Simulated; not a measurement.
**Redistribution: SiH3(CH3) + CH6O4Si → SiH2(CH3)(OH) + CH6O3Si**

Species: SiH3(CH3) (methylsilane), singlet; CH6O4Si `CO[Si](O)(O)O`, singlet; SiH2(CH3)(OH), singlet; CH6O3Si `CO[SiH](O)O`, singlet. The partners trade H for OH; both sit on Si, so the bond types are kept.

Shapes, held fixed at every level: PBE0-D4/def2-TZVP. Flexible molecules stand in one conformer, not always the lowest. Programs: an electronic-structure code. The zero-point and thermal change to 298 K, harmonic and unscaled (PBE0-D4/def2-TZVP), is +0.7 kJ/mol.

Q: Estimate ΔH(298 K) of this reaction.

A: The highest level, CCSD(T)/CBS estimate, gives ΔH(298 K) = +22.2 kJ/mol; the levels span +22.0 to +26.3. The column of differences is taken from that level and isn't an error. No measured value is set beside it here. The CBS estimate extrapolates MP2 from def2-TZVPP and def2-QZVPP and adds CCSD(T) − MP2 in the triple-zeta set, cores frozen. Core time is wall time times threads, on shared x86 and Arm servers, and rough.

```
                level                    kind  ΔH(298 K) (kJ/mol)  less CCSD(T)/CBS estimate core time (sum over the molecules)
     SPW92/def2-TZVPP                     LDA               +24.4                       +2.2                               17 s
    PBE-D4/def2-TZVPP                     GGA               +22.0                       -0.2                               33 s
   PBE0-D4/def2-TZVPP           global hybrid               +24.4                       +2.2                               38 s
r2SCAN0-D4/def2-TZVPP           global hybrid               +26.3                       +4.1                               56 s
   wB97M-V/def2-TZVPP  range-separated hybrid               +22.9                       +0.7                            2.2 min
   wB97X-V/def2-TZVPP  range-separated hybrid               +22.4                       +0.2                               84 s
         MP2/def2-SVP     perturbation theory               +26.3                       +4.1                                  –
 CCSD(T)/CBS estimate   coupled cluster or CI               +22.2                        0.0                             37 min
```

Cost: 32 of the runs behind this (inputs of 8 to 12 atoms) needed 0.35 s to 3.2 min of wall time each (median 4.2 s), on 2 to 4 threads of Arm Neoverse V2 (where recorded). Of these: PBE-D4/def2-TZVPP single point (4 runs), 0.75 to 4.2 s each; PBE0-D4/def2-TZVPP single point (4 runs), 0.7 to 4.1 s each; r2SCAN0-D4/def2-TZVPP single point (4 runs), 1.2 to 6 s each; wB97X-V/def2-TZVPP single point (4 runs), 2.1 to 8.5 s each; wB97M-V/def2-TZVPP single point (4 runs), 2.7 to 15 s each; PBE0-D4/def2-TZVP vibrational analysis (4 runs), 18 s to 3.2 min each. This isn't a like-for-like benchmark. Some hosts were shared, and the program was a development build.
